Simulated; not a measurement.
Reactions of `FB(Cl)Br`.

Calculated with an electronic-structure code (gas phase, PBE0-D4/def2-TZVP geometries, no zero-point term in ΔE). CCSD(T)/CBS is the MP2 limit (def2-TZVPP, def2-QZVPP) plus CCSD(T) − MP2 in def2-TZVPP, frozen cores. This one scheme is used for every species. DFT in def2-TZVPP. For Br outer-core shells are correlated without core-valence functions, which leaves a few kJ/mol of doubt a bond. Scalar relativity is left out up to krypton. Each species was taken in one conformer, which may not be the lowest.

```csv
reaction,PBE0-D4 (kcal/mol),ωB97X-V (kcal/mol),ωB97M-V (kcal/mol),CCSD(T)/CBS(def2) (kcal/mol)
`FB(Cl)Br` + H–F → `FB(F)Cl` + HBr,-16.7,-18.5,-18.5,-16.3
`FB(Cl)Br` + `N=C[SiH3]` → `ClBBr` + `N=C(F)[SiH3]`,35.4,35.4,36.4,37.4
`FB(Cl)Br` + `C=N` → `C=NB(F)Cl` + HBr,-2.3,-1.7,-1.9,-0.7
`FB(Cl)Br` + `C[SiH](N)N` → `NB(F)Cl` + `C[SiH](N)Br`,-26.7,-26.0,-26.2,-25.3
```

Largest T1 diagnostic: 0.014, for `N=C(F)[SiH3]`.

Wall-clock times of runs on species here: PBE0-D4/def2-TZVP vibrational analysis (12 runs), 1.2 s to 1.8 min each. They ran on 2 to 4 threads of AMD EPYC 7R13 or Arm Neoverse V2 (where recorded). Some shared hosts; development build.
